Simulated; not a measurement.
Values are calculated unless marked as measured or tabulated.
All-electron atom: neutral meitnerium in [Rn] 5f14 6d8 7s1 (a chosen configuration; the ground configuration is not known). Code: a radial shooting solver on a logarithmic mesh with Libxc functionals. Model: Dirac Kohn-Sham, BLYP, spin-unpolarised, spherical densities, finite nucleus; open shells are shared between the two j in proportion to 2j + 1; Fermi nuclear charge, rms radius 6.02 fm (estimated from 0.836 A^(1/3) + 0.57 fm).

Radial electron density D(r) = 4 pi r^2 rho(r):

```
   r/bohr * D(r) (the largest magnitude, 220, reaches the edge; | marks zero)
0.0006412 |         *
 0.000883 |             *
 0.001226 |                  *
 0.001702 |                         *
 0.002343 |                                *
 0.003253 |                                        *
 0.004516 |                                             *
 0.006268 |                                               *
 0.008633 |                                             *
  0.01198 |                                        *
  0.01664 |                                         *
  0.02291 |                                                *
   0.0318 |                                                      *
  0.04415 |                                                 *
   0.0608 |                                             *
   0.0844 |                                                      *
   0.1172 |                                                *
   0.1626 |                                     *
    0.224 |                                          *
   0.3109 |                           *
   0.4316 |                *
   0.5944 |               *
   0.8251 |         *
    1.145 |    *
    1.577 |  *
     2.19 |*
     3.04 *
     4.22 *
    5.811 *
    8.067 *
```

D(r) has 5 maxima, at r = 0.00602, 0.0323, 0.0929, 0.220, 0.507 bohr, and minima at 0.0141, 0.0566, 0.160, 0.439 bohr, inside which lie 2.22, 10.59, 30.27, 63.66 electrons.

The calculation behind this took 0.25 s (wall time) on one thread (processor not recorded).
